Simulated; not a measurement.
Results of a calculation; reference values are marked as such.
Neutral barium, 56 electrons, occupied as [Xe] 6s2. Code: a radial shooting solver on a logarithmic mesh with Libxc functionals. Model: Dirac Kohn-Sham, XLYP, spin-unpolarised, spherical densities, finite nucleus; Fermi nuclear charge, rms radius 4.8378 fm.

Normalised radial functions P(r) = r R(r) (large component), r in bohr:

r           4d5/2    5p3/2
0.0031     0.0001   0.0033
0.004236   0.0002   0.0060
0.00574    0.0005   0.0103
0.007842   0.0012   0.0179
0.01071    0.0028   0.0305
0.01464    0.0067   0.0501
0.01984    0.0150   0.0781
0.0271     0.0333   0.1161
0.03702    0.0708   0.1579
0.05018    0.1391   0.1871
0.06855    0.2571   0.1767
0.09365    0.4260   0.0926
0.1279     0.6065  -0.0690
0.1734     0.6896  -0.2328
0.2369     0.5235  -0.2626
0.3236     0.0159  -0.0463
0.4421    -0.6798   0.2944
0.5992    -1.1675   0.4153
0.8186    -1.1691   0.0996
1.118     -0.7718  -0.4529
1.528     -0.3388  -0.8046
2.07      -0.0970  -0.7483
2.829     -0.0152  -0.4440
3.864     -0.0011  -0.1706
5.237     0.0000  -0.0416
7.155     0.0000  -0.0052
9.775     0.0000  -0.0003
13.35     0.0000  0.0000

4d5/2: eigenvalue -88.210 eV, 1 radial node at r = 0.326 bohr, <r> = 0.805 bohr, 90 % of the charge inside 1.21 bohr. 5p3/2: eigenvalue -17.829 eV, 3 radial nodes at r = 0.113, 0.338, 0.868 bohr, <r> = 1.95 bohr, 90 % of the charge inside 2.87 bohr.

Time and hardware: the calculation behind this took 0.12 s (wall time) on one thread (processor not recorded).
